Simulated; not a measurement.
Starting geometry of a relaxation: [H3OSi]+ (intended: SMILES [OH+]=[SiH2]), bond O1-Si2 stretched by 0.9 A.

```xyz
5

O      1.4698    -0.4978    -0.0468
Si    -0.8867     0.1895     0.0215
H      2.4099    -0.2932    -0.0469
H     -1.2638     1.5881     0.1030
H     -1.7293    -0.9864    -0.0309
```
Charge +1, spin multiplicity 1.

What does the optimisation end at, by frozen-core MP2/def2-TZVP, restricted?

After 9 energy evaluations the energy has fallen by 534.8 kJ/mol and the intended bonds are there. Against the start: Newly counted as bonds: O1–Si2 (2.46 → 1.57 Å). The end point (Cs): minimum.

Final geometry:
Bonds (Å): O1–Si2 1.572, O1–H3 0.971, Si2–H4 1.461, Si2–H5 1.456; angles (°): Si2–O1–H3 128.9, O1–Si2–H4 121.3, O1–Si2–H5 114.1, H4–Si2–H5 124.6.

Bonds are judged by distance (1.2 times the sum of covalent radii, 1.32 for bridging hydrogen, 1.5 where pieces are held stiffly; atoms across a flat four-ring of two O, N, S or halogen bridges, and doubly bridged s-block atoms, are not joined).
